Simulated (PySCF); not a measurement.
# How methods differ on the ionisation energy of Po⁷⁷⁺

Po⁷⁷⁺ [He] 2s2 2p3 [2p1/2^2 2p3/2^1, M_J = 3/2] → Po⁷⁸⁺ [He] 2s2 2p2 [2p1/2^2, M_J = 0], as a difference of total energies. Calculation: PySCF 2.14, in an even-tempered Gaussian basis (16 s from 69 bohr⁻², ratio 2.4; 13 p from 90 bohr⁻², ratio 2.4; 5 d from 290 bohr⁻², ratio 2.6; 4 f from 440 bohr⁻², ratio 2.6); the two-component X2C-1e Hamiltonian. Correlated levels: nothing frozen; the 22 highest virtual spinors dropped. "Screened" scales the spin-orbit matrix elements by Boettger's factors to mimic the two-electron term; Breit and QED terms are absent.

```csv
method,ionisation energy (eV)
GHF (spin-free),22663.8
GMP2 (spin-free),22664.1
GHF (screened spin-orbit),21881.8
GMP2 (screened spin-orbit),21882.2
```

For this ion Breit and QED terms and the two-electron picture change, all absent here, outweigh the correlation shift from GHF to GMP2.

The spin-free rows relax to the high-spin LS determinant and lack the spin-orbit shift.

The labels give the starting determinants; with spin-orbit coupling the two ends relaxed to ⟨J²⟩ = 3.75, ⟨L²⟩ = 2.64, ⟨S²⟩ = 1.45 and ⟨J²⟩ = 0.00, ⟨L²⟩ = 1.33, ⟨S²⟩ = 1.33.

For comparison: 21860 ± 120 eV (theoretical estimate listed by NIST; NIST Atomic Spectra Database, ionization energies).
